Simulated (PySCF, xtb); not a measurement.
Al(OH)3(NH3) (AlH6NO3), SMILES N.[OH][Al]([OH])[OH] (of its parts, which are bonded in the computed structure), neutral, multiplicity 1. One conformer was computed; it need not be the lowest.

Harmonic wavenumbers (cm⁻¹) from xtb with GFN2-xTB at its own minimum, in rising order: 97, 100, 113, 205, 206, 209, 280, 285, 302, 349, 353, 369, 406, 424, 425, 661, 860, 863, 1155, 1492, 1493, 3446, 3465, 3466, 3821, 3822, 3825.

**Question.** What does PBE0-D3(BJ)/def2-SVP (PySCF 2.14.0) give at its own minimum? (The exact figures need the calculation; the answer reports its results.)

**Answer.** 56, 56, 156, 189, 189, 240, 250, 250, 298, 484, 601, 601, 616, 636, 636, 699, 885, 885, 1158, 1616, 1616, 3501, 3642, 3642, 3987, 3987, 3988. Paired by order, the mean absolute difference is 102 cm⁻¹ and the zero-point energies are 46.5 and 49.8 kcal/mol.
